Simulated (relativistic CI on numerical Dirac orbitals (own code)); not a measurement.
Radial Dirac CI calculation of Rn.

Command:

```sh
python run_levels.py task.json out
```

Input:

```
atom Rn  Z=86  charge=0  electrons=86
nucleus A=222  rms_radius_fm=5.6915
hamiltonian dirac-coulomb  breit=on  qed=off  c_scale=1
orbitals kli  potential=per-configuration
slater_scale 1
correlation none
mixing on
grid step=0.0125 r_max=323.6
scf mixing=0.4 start=green max_iterations=150 tolerance=2e-08 node_fill=0.2
configurations
  [Xe] 4f14 5d10 6s2 6p6
  [Xe] 4f14 5d10 6s2 6p5 6d
  [Xe] 4f14 5d10 6s2 6p5 7s
end
```

Output:

```
SCF 1: [Xe] 4f14 5d10 6s2 6p6
 iter      energy (Ha)   residual   last orbital (Ha)
    1    -23585.844865   1.92e+00     -0.51503
    2    -23600.374763   7.45e-01     -0.31073
    3    -23601.559333   3.34e-01     -0.33566
    4    -23601.787655   4.37e-02     -0.37933
    5    -23601.777720   1.44e-02     -0.36667
    6    -23601.792756   1.41e-02     -0.37327
    7    -23601.786856   6.04e-05     -0.37038
    8    -23601.786858   7.96e-06     -0.37040
    9    -23601.786864   1.86e-05     -0.37041
   10    -23601.786855   6.02e-07     -0.37041
   11    -23601.786856   9.53e-09     -0.37041
SCF 2: [Xe] 4f14 5d10 6s2 6p5 6d
 iter      energy (Ha)   residual   last orbital (Ha)
    1    -23585.965036   1.87e+00     -0.06691
    2    -23599.998769   7.45e-01     -0.05941
    3    -23601.215607   3.32e-01     -0.06196
    4    -23601.436236   7.24e-02     -0.06369
    5    -23601.433036   8.30e-03     -0.06199
    6    -23601.439513   2.89e-03     -0.06185
    7    -23601.438705   1.10e-03     -0.06162
    8    -23601.439227   3.32e-05     -0.06158
    9    -23601.439237   4.22e-05     -0.06155
   10    -23601.439211   1.99e-06     -0.06155
   11    -23601.439212   6.11e-07     -0.06155
   12    -23601.439211   7.23e-08     -0.06155
   13    -23601.439211   3.63e-08     -0.06155
   14    -23601.439211   2.49e-08     -0.06155
   15    -23601.439211   3.04e-09     -0.06155
SCF 3: [Xe] 4f14 5d10 6s2 6p5 7s
 iter      energy (Ha)   residual   last orbital (Ha)
    1    -23586.017533   1.87e+00     -0.14652
    2    -23600.066917   7.46e-01     -0.12302
    3    -23601.281743   3.29e-01     -0.12554
    4    -23601.504807   5.63e-02     -0.12850
    5    -23601.496840   9.46e-03     -0.12540
    6    -23601.505886   4.51e-03     -0.12541
    7    -23601.504182   2.21e-04     -0.12520
    8    -23601.504334   1.40e-04     -0.12519
    9    -23601.504290   4.02e-05     -0.12518
   10    -23601.504272   9.23e-07     -0.12517
   11    -23601.504273   2.00e-07     -0.12517
   12    -23601.504273   3.94e-08     -0.12517
   13    -23601.504273   2.59e-08     -0.12517
   14    -23601.504273   1.66e-08     -0.12517
orbital energies (Ha): 5s -7.3901  5p1/2 -5.5945  5p3/2 -4.4206  5d3/2 -1.8537  5d5/2 -1.6967  6s -0.9031  6p1/2 -0.4945  6p3/2 -0.3704
configuration averages (Ha): Dirac-Coulomb, Breit, QED
  6p6                         -23601.786856   29.336991    0.000000
  6p5 6d                      -23601.439211   29.336443    0.000000
  6p5 7s                      -23601.504273   29.336508    0.000000
levels: no., configuration, term, J, E (cm-1), weight
   1 6p6                    1S   0                0.0  1.00
   2 6p5 7s                 3P*  2            50074.2  0.99
   3 6p5 7s                 1P*  1            51933.1  0.62
   4 6p5 6d                 3P*  0            62832.7  0.99
   5 6p5 6d                 3P*  1            63737.4  0.83
   6 6p5 6d                 3F*  4            64206.6  1.00
   7 6p5 6d                 3P*  2            64758.8  0.53
   8 6p5 6d                 3F*  3            64971.0  0.55
   9 6p5 6d                 3D*  3            65865.0  0.70
  10 6p5 6d                 1D*  2            65871.4  0.42
  11 6p5 6d                 1P*  1            68994.4  0.58
  12 6p5 7s                 3P*  0            83532.8  0.99
  13 6p5 7s                 3P*  1            84006.6  0.64
  14 6p5 6d                 3F*  2            97744.7  0.75
lowest total energy -23572.449865 Ha
end: converged
```

Against the reference input this run has: node fill of the KLI weights 0.2, QED terms off. The reference run ends at -23552.057070 Ha with Breit and QED terms.

With so few configurations and no correlation, terms lie too far apart (by 10 to 50 % or more near neutrality), their order can be wrong, and levels of other configurations are missing.
